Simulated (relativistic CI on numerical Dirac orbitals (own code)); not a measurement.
**Sensitivity of the levels of At⁵⁹⁺ to α and to the nuclear radius**

These numbers are calculated, not measured: Dirac-Coulomb-Breit CI, KLI orbitals optimised for each configuration, derivatives by finite differences, unscaled Slater integrals, QED left out (own radial code, finite nucleus).

Configuration list (outside the closed core [Ne]): 3s2.3p6.3d8, 3s2.3p5.3d9, 3s2.3p4.3d10, 3s.3p6.3d9, 3p6.3d10, 3s.3p5.3d10, 3s2.3p6.3d7.4s, 3s2.3p6.3d7.4p. Levels of other configurations are missing.

With x = (α/α₀)² − 1 an excitation energy changes as ω = ω₀ + qx; K = 2q/ω₀ is the relative enhancement. Terms are leading LS components, so labels can repeat. The field-shift factor is F = δν/δ⟨r²⟩ for the transition from the lowest level.

Lowest level 3s2.3p6.3d8 3F_4.

| Level | ω₀ (cm⁻¹) | q (cm⁻¹) | F (GHz/fm²) |
| --- | --- | --- | --- |
| 3s2.3p6.3d8 1D_2 | 88463 | 7192 | 0.158 |
| 3s2.3p6.3d8 1S_0 | 287326 | 30190 | 3.27 |
| 3s2.3p6.3d8 3F_3 | 1035662 | 1.086e+06 | 51 |
| 3s2.3p6.3d8 3P_2 | 1129396 | 1.091e+06 | 51.4 |
| 3s2.3p6.3d8 1G_4 | 1176113 | 1.074e+06 | 52.2 |
| 3s2.3p6.3d8 3P_1 | 1183236 | 1.102e+06 | 52.5 |
| 3s2.3p6.3d8 3F_2 | 2140365 | 2.174e+06 | 102 |
| 3s2.3p6.3d8 3P_0 | 2378385 | 2.186e+06 | 104 |
| 3s2.3p5.3d9 3F°_4 | 4586621 | 1.309e+06 | 116 |
| 3s2.3p5.3d9 1D°_2 | 4686065 | 1.324e+06 | 115 |
| 3s2.3p5.3d9 3D°_3 | 4843743 | 1.337e+06 | 119 |
| 3s2.3p5.3d9 1P°_1 | 4949265 | 1.345e+06 | 104 |
| 3s2.3p5.3d9 3D°_2 | 5773840 | 2.4e+06 | 168 |

At this charge energies of transitions that change n are usually good to better than 1 %, and those within a shell (Δn = 0) to a few per cent.

(1) Which transition from the lowest level has the largest |K|?

Answers

(1) 3s2.3p6.3d8 3F_3 at 1035662 cm⁻¹, K = 2.1.
